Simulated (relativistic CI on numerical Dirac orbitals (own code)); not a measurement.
## Line list: Electric-dipole lines, Es LXXXIX

These numbers are calculated, not measured: Dirac-Coulomb-Breit CI, orbitals from a KLI potential per configuration, a model potential for QED, unscaled Slater integrals (own radial code, finite nucleus).

CI space (outside the closed core [Ne]): 3s, 3p, 3d, 4s, 4p, 4d, 4f, 5s, 5p, 5d, 5f, 5g, 6s, 6p, 6d. Levels of other configurations are missing.

```csv
λ vac (nm),Lower,Upper,A (s⁻¹),log gf,S velocity/length
0.14724,3p 2P°_3/2 [3],5d 2D_5/2 [17],2.26e+14,-0.36,0.98
0.15162,3d 2D_3/2 [4],5f 2F°_5/2 [18],3.10e+14,-0.19,1.00
0.15718,3d 2D_5/2 [5],5f 2F°_7/2 [19],3.03e+14,-0.05,1.00
0.16837,3p 2P°_1/2 [2],4d 2D_3/2 [9],2.88e+14,-0.31,0.99
0.18020,3s 2S_1/2 [1],4p 2P°_1/2 [7],2.79e+14,-0.57,1.00
0.20900,3p 2P°_3/2 [3],4d 2D_5/2 [10],4.32e+14,0.23,0.99
0.21701,3d 2D_3/2 [4],4f 2F°_5/2 [11],8.71e+14,0.57,1.00
0.22733,3d 2D_5/2 [5],4f 2F°_7/2 [12],8.82e+14,0.74,1.00
0.25073,3p 2P°_3/2 [3],4s 2S_1/2 [6],2.46e+14,-0.33,1.00
0.30386,4p 2P°_3/2 [8],6d 2D_5/2 [26],5.38e+13,-0.35,0.99
0.45447,4p 2P°_3/2 [8],5d 2D_5/2 [17],8.47e+13,0.20,1.00
0.46763,4d 2D_3/2 [9],5f 2F°_5/2 [18],1.53e+14,0.48,1.00
0.48730,4d 2D_5/2 [10],5f 2F°_7/2 [19],1.62e+14,0.66,1.00
0.49617,4f 2F°_5/2 [11],5g 2G_7/2 [20],2.64e+14,0.89,1.00
0.50481,4f 2F°_7/2 [12],5g 2G_9/2 [21],2.67e+14,1.01,1.00
0.55508,4p 2P°_3/2 [8],5s 2S_1/2 [13],7.94e+13,-0.13,1.00
0.67464,3p 2P°_1/2 [2],3d 2D_3/2 [4],2.47e+13,-0.17,1.03
0.67760,3s 2S_1/2 [1],3p 2P°_3/2 [3],3.37e+13,-0.03,1.00
0.84172,5p 2P°_3/2 [15],6d 2D_5/2 [26],2.43e+13,0.19,0.99
1.0407,5p 2P°_3/2 [15],6s 2S_1/2 [22],3.10e+13,0.00,1.00
1.6586,4s 2S_1/2 [6],4p 2P°_3/2 [8],7.98e+12,0.12,1.01
1.6682,4p 2P°_1/2 [7],4d 2D_3/2 [9],7.00e+12,0.07,1.01
2.1071,3p 2P°_3/2 [3],3d 2D_5/2 [5],1.04e+12,-0.38,1.07
3.3172,5s 2S_1/2 [13],5p 2P°_3/2 [15],2.56e+12,0.23,1.01
3.3431,5p 2P°_1/2 [14],5d 2D_3/2 [16],2.39e+12,0.20,1.01
5.1708,4p 2P°_3/2 [8],4d 2D_5/2 [10],3.02e+11,-0.14,1.00
5.8343,6s 2S_1/2 [22],6p 2P°_3/2 [24],1.00e+12,0.31,1.02
5.8813,6p 2P°_1/2 [23],6d 2D_3/2 [25],9.63e+11,0.30,1.02
10.268,5p 2P°_3/2 [15],5d 2D_5/2 [17],1.06e+11,0.00,1.00
17.932,6p 2P°_3/2 [24],6d 2D_5/2 [26],4.40e+10,0.10,1.02
```

Terms are leading LS components. Brackets give the number of a level in order of energy, since labels repeat. The list gives strong lines, with weight on those to low levels. Levels whose partners in the same complex of configurations lie outside the list can be far off, and so can their lines. Rates are taken at the computed energies, electric ones in the length gauge. A velocity-to-length ratio far from 1 marks an uncertain rate.

At this charge energies of transitions that change n are usually good to better than 1 %, and those within a shell (Δn = 0) to a few per cent.

(1) From the table, what is the radiative lifetime of 5d 2D_5/2?

## Answers

(1) The listed rates from this level add up to about 3.11e+14 s⁻¹, 98 % of its decay; with all channels τ = 3.14e-15 s.

Run time: the calculation behind this took 0.4 s of wall time on one thread (processor not recorded).
